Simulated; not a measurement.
Species: Tc31+. Configuration: [He] 2p6 3s2 3d2 (not the ground configuration). Calculated with a radial shooting solver on a logarithmic mesh with Libxc functionals: Dirac Kohn-Sham, HCTH/407, spin-unpolarised, spherical densities, finite nucleus; open shells are shared between the two j in proportion to 2j + 1; Fermi nuclear charge, rms radius 4.4112 fm.

Normalised radial functions P(r) = r R(r) (large component), r in bohr:

r,3d5/2
0.003883,0.0002
0.004819,0.0003
0.006029,0.0006
0.007483,0.0011
0.009287,0.0021
0.01153,0.0039
0.01442,0.0073
0.0179,0.0133
0.02221,0.0238
0.02757,0.0422
0.03449,0.0749
0.0428,0.1277
0.05312,0.2121
0.06593,0.3418
0.08249,0.5387
0.1024,0.7973
0.1271,1.1157
0.159,1.4703
0.1973,1.7621
0.2448,1.9080
0.3039,1.8228
0.3802,1.4724
0.4718,0.9792
0.5856,0.5109
0.7268,0.1982
0.9093,0.0499
1.128,0.0082

3d5/2: eigenvalue -1642.8 eV, 0 radial nodes, <r> = 0.299 bohr, 90 % of the charge inside 0.455 bohr.

Cost: the calculation behind this took 0.09 s of wall time on one thread (processor not recorded).
